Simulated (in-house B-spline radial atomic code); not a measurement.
Ionisation energies along the 84-electron series, configuration [Xe] 4f14 5d10 5f4 6s2, as differences of self-consistent energies. Dirac energy differences include first-order Breit, QED and recoil terms. NIST's values go from ground level to ground level; the uncertainty of those that are theory runs from under 0.1 % in few-electron ions to several per cent in heavy many-electron ones. Computed with a radial B-spline atomic code at the basis-set limit: Dirac-Hartree-Fock, average of the configuration, finite nuclei.

For ions that NIST doesn't list, the configuration is carried over from the isoelectronic series.

| ion | configuration after | ionisation energy (eV) | IE/(q+1)² (eV) | Breit and QED recoil part (eV) |
| --- | --- | --- | --- | --- |
| Sg22+ | [Xe] 4f14 5d10 5f3 6s2 | 513.9 | 0.97142 | 0.13526 |
| Bh23+ | [Xe] 4f14 5d10 5f3 6s2 | 552.8 | 0.95964 | 0.13134 |
| Hs24+ | [Xe] 4f14 5d10 5f3 6s2 | 592.8 | 0.94845 | 0.12642 |
| Mt25+ | [Xe] 4f14 5d10 5f3 6s2 | 634.0 | 0.93782 | 0.12042 |
| Ds26+ | [Xe] 4f14 5d10 5f3 6s2 | 676.3 | 0.9277 | 0.11336 |
| Rg27+ | [Xe] 4f14 5d10 5f3 6s2 | 719.8 | 0.91807 | 0.1052 |

Timing: 12 timed runs behind this took 0.81 to 2.2 s of wall time each (median 1.2 s), on one thread (processor not recorded).
